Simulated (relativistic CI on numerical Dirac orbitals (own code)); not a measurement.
# Forbidden lines of Og¹¹²⁺

Computed by Dirac-Coulomb-Breit CI, KLI orbitals optimised for each configuration, model QED, unscaled Slater integrals (own radial code, finite nucleus).

Configuration list (outside the closed core 1s2): 2s2 2p2, 2s 2p3, 2p4, 2s2 2p 3s, 2s2 2p 3p, 2s2 2p 3d, 2p3 3s, 2s 2p2 3s, 2s2 2p 4s, 2p3 3p, 2s2 3s2, 2s2 2p 4p, 2p3 3d, 2s 2p2 3p, 2s2 2p 4d, 2s2 2p 4f. Levels of other configurations are missing.

```csv
λ vac (nm),Lower,Upper,Type,A (s⁻¹),gf,Branching (%)
0.02467,2s2 2p2 3P_0 [1],2s2 2p 4f 3F_2 [47],E2,9.22e+13,4.21e-03,3.6
0.02489,2s2 2p2 3P_0 [1],2s2 2p 4p 3D_2 [40],E2,1.62e+13,7.52e-04,5.8
0.03046,2s2 2p2 3P_0 [1],2s2 2p 3p 3P_1 [25],M1,1.04e+13,4.35e-04,3.1
0.03046,2s2 2p2 3P_0 [1],2s2 2p 3p 3D_2 [24],E2,2.22e+13,1.55e-03,6.3
0.03528,2s2 2p2 3P_1 [2],2s2 2p 4f 3D_3 [49],E2,9.38e+13,1.23e-02,4.0
0.03528,2s2 2p2 1D_2 [3],2s2 2p 4f 3G_4 [48],E2,1.09e+14,1.84e-02,4.6
0.03588,2s2 2p2 1D_2 [3],2s2 2p 4p 3D_2 [40],E2,7.25e+12,7.00e-04,2.6
0.04873,2s2 2p2 3P_1 [2],2s2 2p 3p 3P_1 [25],E2,1.27e+13,1.36e-03,3.7
0.04874,2s2 2p2 1D_2 [3],2s2 2p 3p 3P_1 [25],E2,1.26e+13,1.35e-03,3.7
0.04874,2s2 2p2 3P_1 [2],2s2 2p 3p 3D_2 [24],E2,7.61e+12,1.36e-03,2.2
0.04875,2s2 2p2 1D_2 [3],2s2 2p 3p 3D_2 [24],E2,1.76e+13,3.14e-03,5.0
0.04878,2s 2p3 3P°_2 [4],2s 2p2 3p 3P°_2 [28],E2,1.80e+13,3.22e-03,5.3
0.04914,2s 2p3 1P°_1 [5],2s 2p2 3p 3P°_2 [28],E2,7.59e+12,1.37e-03,2.3
0.05898,2s2 2p2 3P_1 [2],2s2 2p 3p 3P_0 [19],M1,8.72e+12,4.55e-04,4.3
0.05899,2s2 2p2 1D_2 [3],2s2 2p 3p 3P_0 [19],E2,3.29e+13,1.72e-03,16.2
0.05934,2s 2p3 3P°_2 [4],2s 2p2 3p 3P°_0 [23],E2,3.42e+13,1.80e-03,51.8
0.05940,2s2 2p2 3P_1 [2],2s2 2p 3p 3D_1 [18],M1,1.56e+12,2.47e-04,3.3
0.05940,2s2 2p2 3P_1 [2],2s2 2p 3p 3D_1 [18],E2,1.69e+13,2.68e-03,35.9
0.05942,2s2 2p2 1D_2 [3],2s2 2p 3p 3D_1 [18],M1,7.75e+12,1.23e-03,16.4
0.05942,2s2 2p2 1D_2 [3],2s2 2p 3p 3D_1 [18],E2,1.69e+13,2.69e-03,35.9
0.05987,2s 2p3 1P°_1 [5],2s 2p2 3p 3P°_0 [23],M1,9.12e+12,4.90e-04,13.8
0.07887,2s2 2p2 3P_0 [1],2s 2p3 3P°_2 [4],M2,2.46e+11,1.15e-04,90.3
0.07951,2s2 2p2 3P_1 [2],2s2 2p2 1S_0 [7],M1,2.58e+13,2.44e-03,31.0
0.07953,2s2 2p2 1D_2 [3],2s2 2p2 1S_0 [7],E2,2.18e+12,2.07e-04,2.6
0.08019,2s2 2p2 3P_1 [2],2s2 2p2 3P_2 [6],M1,1.26e+13,6.07e-03,15.5
0.08022,2s2 2p2 1D_2 [3],2s2 2p2 3P_2 [6],M1,1.27e+13,6.12e-03,15.6
0.08118,2s 2p3 3P°_2 [4],2s 2p3 5S°_2 [8],M1,1.95e+13,9.65e-03,3.1
0.08120,2s2 2p2 3P_0 [1],2s2 2p2 1D_2 [3],E2,8.10e+11,4.00e-04,100.0
0.08123,2s2 2p2 3P_0 [1],2s2 2p2 3P_1 [2],M1,1.66e+13,4.92e-03,100.0
```

Terms are leading LS components. Brackets give the number of a level in order of energy, since labels repeat. The list gives strong lines, with weight on those to low levels, among the lowest 49 of 219 levels, so that lines to higher ones, which can be the strongest, are missing. Levels whose partners in the same complex of configurations lie outside the list can be far off, and so can their lines. Rates are taken at the computed energies, electric ones in the length gauge.

At this charge energies of transitions that change n are usually good to better than 1 %, and those within a shell (Δn = 0) to a few per cent.

LS names give the leading component of a level, which can be under half, so a name can repeat, a term be missing and a line seem to break the LS rules.

The calculation behind this took 1.3 s of wall time on one thread (processor not recorded).
